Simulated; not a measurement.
Reactions of `C[O][Al]([NH2])[Cl]`.

Isolated molecules relaxed with PBE0-D4/def2-TZVP; ΔE leaves out vibrations. CCSD(T)/CBS adds triple-zeta CCSD(T) − MP2 to the extrapolated MP2 energy (def2 sets, frozen cores). This one scheme is used for every species. Functionals use def2-TZVPP. B3LYP here is the variant with VWN-RPA as its local correlation; programs differ in this. def2 core potentials past Kr. For Br, Ga, Ge, Sn outer-core shells are correlated without core-valence functions, which leaves a few kJ/mol of doubt a bond. Scalar relativity is left out up to krypton. One conformer a species, not always the lowest.

| reaction | B3LYP-D4 (kJ/mol) | CCSD/CBS(def2) (kJ/mol) | ωB97M-V (kJ/mol) | HF/CBS(def2) (kJ/mol) | CCSD(T)/CBS(def2) (kJ/mol) |
| --- | --- | --- | --- | --- | --- |
| `C[O][Al]([NH2])[Cl]` + `FC([SiH3])(Cl)Br` → `C[O][Al]([NH2])[SiH3]` + `FC(Cl)(Cl)Br` | 227 | 237 | 232 | 256 | 232 |
| `C[O][Al]([NH2])[Cl]` + `CC[SiH](Cl)OC` → `C[O][Al]([NH2])[O]C` + `CC[SiH](Cl)Cl` | 47 | 50 | 49 | 56 | 49 |
| `C[O][Al]([NH2])[Cl]` + `N=C(F)Cl` → `C[O][Al]([Cl])[Cl]` + `N=C(N)F` | -123 | -125 | -125 | -145 | -122 |
| `C[O][Al]([NH2])[Cl]` + `C[O][SnH2][Br]` → `C[O][Al]([Cl])[O]C` + `[NH2][SnH2][Br]` | -9 | -10 | -11 | -17 | -8 |
| `C[O][Al]([NH2])[Cl]` + `FCC[SiH3]` → `[NH2][Al]([Cl])[CH2][SiH3]` + `COCF` | 109 | 113 | 105 | 120 | 110 |
| `C[O][Al]([NH2])[Cl]` + `C1CO1` → `C[O][AlH][Cl]` + `NC1CO1` | 122 | 128 | 120 | 128 | 126 |
| `C[O][Al]([NH2])[Cl]` + `[F][GeH2][F]` → `[NH2][AlH][Cl]` + `C[O][GeH]([F])[F]` | 82 | 80 | 78 | 80 | 78 |
| `C[O][Al]([NH2])[Cl]` + `[F][Ga]([F])[SH]` → `[NH2][Al]([F])[Cl]` + `C[O][Ga]([F])[SH]` | -22 | -28 | -21 | -16 | -29 |
| `C[O][Al]([NH2])[Cl]` + `[CH3][Ge]([OH])([F])[Cl]` → `C[O][Al]([F])[Cl]` + `[CH3][Ge]([NH2])([OH])[Cl]` | -27 | -34 | -27 | -25 | -34 |
| `C[O][Al]([NH2])[Cl]` + `F[SiH2]Cl` → `[NH2][Al]([Cl])[Cl]` + `CO[SiH2]F` | -37 | -41 | -39 | -46 | -40 |

Largest T1 diagnostic: 0.014, for `[F][Ga]([F])[SH]`.

Wall-clock times of runs on species here (5 to 15 atoms): PBE0-D4/def2-TZVPP single point (31 runs), 0.9 to 38 s each on 2 to 4 threads, plus one NVIDIA H100 GPU for 2 of the runs; PBE0-D4/def2-TZVP vibrational analysis (24 runs), 15 s to 5.1 min each on 2 to 4 threads, plus one NVIDIA H100 GPU for 2 of the runs. They ran on various AMD EPYC, Arm Neoverse and Intel Xeon processors (where recorded). Some hosts and some GPUs were shared with other jobs. The program was a development build.
